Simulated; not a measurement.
`[BH2][AlH][BH]O` + `BC` → `CBBO` + `[BH2][AlH2]`  (formal exchange of groups at a B–Al bond)

Computed with an electronic-structure code on PBE0-D4/def2-TZVP structures; ΔE is electronic, products minus reactants. CCSD(T)/CBS adds triple-zeta CCSD(T) − MP2 to the extrapolated MP2 energy (def2 sets, frozen cores). This one scheme is used for every species. Functionals use def2-TZVPP. B3LYP here is the variant with VWN-RPA as its local correlation; programs differ in this. HSE06 is defined as in plane-wave codes. One conformer a species, not always the lowest.

```json
{"level": "B97M-V", "ΔE (kJ/mol)": "-26.2", "difference from CCSD(T)/CBS": "-18.5"}
{"level": "B3LYP-D4", "ΔE (kJ/mol)": "-9.7", "difference from CCSD(T)/CBS": "-2.0"}
{"level": "r2SCANh-D4", "ΔE (kJ/mol)": "-9.7", "difference from CCSD(T)/CBS": "-2.0"}
{"level": "r2SCAN0-D4", "ΔE (kJ/mol)": "-9.9", "difference from CCSD(T)/CBS": "-2.2"}
{"level": "HSE06-D4", "ΔE (kJ/mol)": "-8.1", "difference from CCSD(T)/CBS": "-0.4"}
{"level": "CAM-B3LYP-D4", "ΔE (kJ/mol)": "-11.9", "difference from CCSD(T)/CBS": "-4.2"}
{"level": "ωB97X-V", "ΔE (kJ/mol)": "-10.7", "difference from CCSD(T)/CBS": "-3.0"}
{"level": "PBE", "ΔE (kJ/mol)": "-6.0", "difference from CCSD(T)/CBS": "1.7"}
{"level": "PBE0", "ΔE (kJ/mol)": "-7.8", "difference from CCSD(T)/CBS": "-0.1"}
{"level": "HSE06", "ΔE (kJ/mol)": "-7.6", "difference from CCSD(T)/CBS": "0.1"}
{"level": "BHLYP", "ΔE (kJ/mol)": "-10.4", "difference from CCSD(T)/CBS": "-2.7"}
{"level": "LC-ωPBE", "ΔE (kJ/mol)": "-11.0", "difference from CCSD(T)/CBS": "-3.3"}
{"level": "HF/def2-TZVPP", "ΔE (kJ/mol)": "-10.4", "difference from CCSD(T)/CBS": "-2.7"}
{"level": "SCS-MP2/def2-TZVPP", "ΔE (kJ/mol)": "-8.2", "difference from CCSD(T)/CBS": "-0.5"}
{"level": "CCSD/def2-TZVPP", "ΔE (kJ/mol)": "-8.1", "difference from CCSD(T)/CBS": "-0.4"}
{"level": "CCSD(T)/def2-TZVPP", "ΔE (kJ/mol)": "-7.1", "difference from CCSD(T)/CBS": "0.6"}
{"level": "CCSD(T)/CBS", "ΔE (kJ/mol)": "-7.7", "difference from CCSD(T)/CBS": "0"}
```

Largest T1 diagnostic among the species: 0.014.

Leaving LDA and LC-ωPBE aside and taking each functional with its dispersion term where it has one, the values, not all of them listed here, spread over 19.5 kJ/mol, from B97M-V to PBE-D4. LDA lies −4.1 kJ/mol from PBE without D4. From BLYP to BHLYP (50 % exact exchange), in def2-TZVPP and without D4, ΔE moves by −3.4 kJ/mol.

CCSD(T)/CBS has its own doubt, a few kJ/mol and more with outer-core shells, so smaller differences from it don't rank the levels.

Wall times of runs on species here (6 to 10 atoms): PBE0-D4/def2-TZVPP single point (4 runs), 0.65 to 3.1 s each; LC-wPBE/def2-TZVPP single point (4 runs), 0.75 to 5.5 s each; r2SCAN0-D4/def2-TZVPP single point (4 runs), 1.1 to 12 s each; B97M-V/def2-TZVPP single point (4 runs), 1.9 to 8 s each; PBE0-D4/def2-TZVP relaxation (4 runs), 3.6 to 29 s each; PBE0-D4/def2-TZVP vibrational analysis (4 runs), 16 s to 2 min each. They ran on 2 threads of Arm Neoverse V2 or Intel Xeon Platinum 8488C (where recorded). Some hosts were shared with other jobs. The program was a development build.
